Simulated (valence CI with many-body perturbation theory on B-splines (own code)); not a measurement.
Forbidden lines of Th⁷⁶⁺

Level of theory: configuration interaction combined with many-body perturbation theory (CI+MBPT): four valence electrons over a frozen Dirac-Fock core [Ne], radial functions for each j: 11 s, 11 p, 9 d, 7 f, 5 g, 2 h, 1 i, with the one-electron correlation potential Σ1 (screened to all orders), the two-electron term Σ2, the three-electron term Σ3, Breit, model QED; selected single and double excitations, second order for the rest (own B-spline code, finite nucleus).

No measured spectrum was set against this ion. As an estimate, large intervals hold to a few tenths of a per cent, small ones and those within an open d or f shell to about a per cent.

Lines 1 to 13 of 13 in falling wavelength, among levels below 22057 × 10³ cm⁻¹, chosen from the decays that carry over 1 % of a level's rate. Wavelengths and rates use the calculated energies. Electric multipoles are in the length gauge, E1 and E2 with the static RPA response of the core. S is in atomic units (e²a₀⁴ for E2 and M2, e²a₀⁶ for E3), for M1 in squared Bohr magnetons. Weak lines are less certain than strong ones. Lines between different terms over intervals too small for the method are left out, as are lines whose strength nearly cancels.

Levels are named by their leading jj configuration (3d3/2^4 stands for four electrons in 3d with j = 3/2), which in mixed levels can hold well under half, so a name can repeat and another be missing. Letters in brackets count levels of one name in rising energy.

| λ vac (nm) | Upper | Lower | Type | A (s⁻¹) | S (a.u.) |
| --- | --- | --- | --- | --- | --- |
| 1.425 | (3s 3p1/2 3p3/2 3d5/2) J=4 [a] | (3s 3p1/2^2 3d5/2) J=3 | M1 | 3.70e+09 | 3.57e+00 |
| 1.392 | (3s 3p1/2 3p3/2 3d3/2) J=0 [a] | (3s 3p1/2^2 3d3/2) J=1 | M1 | 3.70e+09 | 3.70e-01 |
| 1.363 | (3s^2 3p3/2 3d5/2) J=4 | (3s^2 3p1/2 3d5/2) J=3 | M1 | 3.58e+09 | 3.03e+00 |
| 1.359 | (3s^2 3p3/2 3d5/2) J=4 | (3s^2 3p1/2 3d5/2) J=2 | E2 | 1.44e+08 | 5.35e-04 |
| 1.347 | (3s^2 3p1/2 3p3/2) J=1 | (3s^2 3p1/2^2) J=0 | M1 | 4.67e+09 | 1.27e+00 |
| 1.332 | (3s^2 3p3/2^2) J=2 | (3s^2 3p1/2 3p3/2) J=2 | M1 | 3.60e+09 | 1.58e+00 |
| 1.332 | (3s^2 3p3/2^2) J=2 | (3s^2 3p1/2 3p3/2) J=2 | E2 | 3.61e+08 | 6.77e-04 |
| 1.331 | (3s^2 3p1/2 3p3/2) J=2 | (3s^2 3p1/2^2) J=0 | E2 | 2.04e+08 | 3.80e-04 |
| 1.316 | (3s^2 3p3/2^2) J=2 | (3s^2 3p1/2 3p3/2) J=1 | M1 | 3.62e+09 | 1.53e+00 |
| 1.296 | (3s^2 3p3/2^2) J=0 | (3s^2 3p1/2 3p3/2) J=2 | E2 | 5.78e+08 | 1.89e-04 |
| 1.281 | (3s^2 3p3/2^2) J=0 | (3s^2 3p1/2 3p3/2) J=1 | M1 | 7.70e+09 | 6.00e-01 |
| 0.8633 | (3s 3p1/2 3p3/2 3d3/2) J=4 | (3s^2 3p1/2 3p3/2) J=2 | E2 | 1.06e+09 | 4.08e-04 |
| 0.8527 | (3s 3p1/2^2 3d3/2) J=2 | (3s^2 3p1/2^2) J=0 | E2 | 1.40e+09 | 2.82e-04 |

Cost: the calculation behind this took 3.4 min (wall time) on one thread of Arm Neoverse V1. The host was shared with other jobs.
